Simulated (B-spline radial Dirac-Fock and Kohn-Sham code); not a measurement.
**X-ray scattering factor of Cm⁵⁺**

System: the Cm⁵⁺ ion in the configuration [Rn] 5f5, inside a Watson sphere of charge -5 and radius 1.8 Å (a model of the Madelung potential; inside it an electron's potential energy is raised by 40.0 eV).

The run's input, task.json:

```json
{"items": [{
  "Z": 96,
  "q": 5,
  "cfg": [[1, 0, 2], [2, 0, 2], [2, 1, 6], [3, 0, 2], [3, 1, 6], [3, 2, 10], [4, 0, 2], [4, 1, 6], [4, 2, 10], [4, 3, 14], [5, 0, 2], [5, 1, 6], [5, 2, 10], [5, 3, 5], [6, 0, 2], [6, 1, 6]],
  "A": 247,
  "rrms": 5.8153,
  "watson": [-5, 1.8],
  "do": ["scatter"],
  "s": [0.0, 0.09, 0.11, 0.13, 0.16, 0.19, 0.24, 0.29, 0.35, 0.43, 0.52, 0.64, 0.77, 0.94, 1.15, 1.4, 1.7, 2.08, 2.53, 3.08, 3.75, 4.57, 5.57],
  "pz": [0, 0.1, 0.14, 0.19, 0.26, 0.35, 0.48, 0.65, 0.89, 1.2, 1.7, 2.3, 3.1, 4.3, 5.8, 8.0, 11.0, 15.0, 20.0, 28.0, 38.0],
  "hv_scatter": [1000, 2000, 8047.8, 30000, 50000, 100000, 500000, 1000000]
}]}
```

Launch: `python xray_run.py task.json out`

The computed values come from a radial finite-basis atomic code: Dirac-Fock densities. f₀ is the Fourier transform of the spherical electron density, S the Waller-Hartree incoherent function, and s = sin θ/λ.

| s (Å⁻¹) | f₀ | S |
| --- | --- | --- |
| 0 | 91.000 | 0.000 |
| 0.09 | 88.548 | 2.373 |
| 0.11 | 87.411 | 3.380 |
| 0.13 | 86.106 | 4.473 |
| 0.16 | 83.895 | 6.193 |
| 0.19 | 81.462 | 7.933 |
| 0.24 | 77.158 | 10.762 |
| 0.29 | 72.833 | 13.469 |
| 0.35 | 67.932 | 16.562 |
| 0.43 | 62.149 | 20.354 |
| 0.52 | 56.652 | 24.115 |
| 0.64 | 50.570 | 28.588 |
| 0.77 | 45.094 | 33.053 |
| 0.94 | 39.221 | 38.324 |
| 1.15 | 33.474 | 43.911 |
| 1.4 | 28.037 | 49.154 |
| 1.7 | 22.849 | 53.988 |
| 2.08 | 18.159 | 59.068 |
| 2.53 | 14.890 | 64.246 |
| 3.08 | 12.594 | 69.394 |
| 3.75 | 10.355 | 73.889 |
| 4.57 | 7.932 | 77.576 |
| 5.57 | 5.989 | 80.681 |

f₀ starts at the number of electrons, 91, and has fallen to half at s ≈ 0.76 Å⁻¹. The sum of ⟨r²⟩ over the electrons is 42.86 bohr².
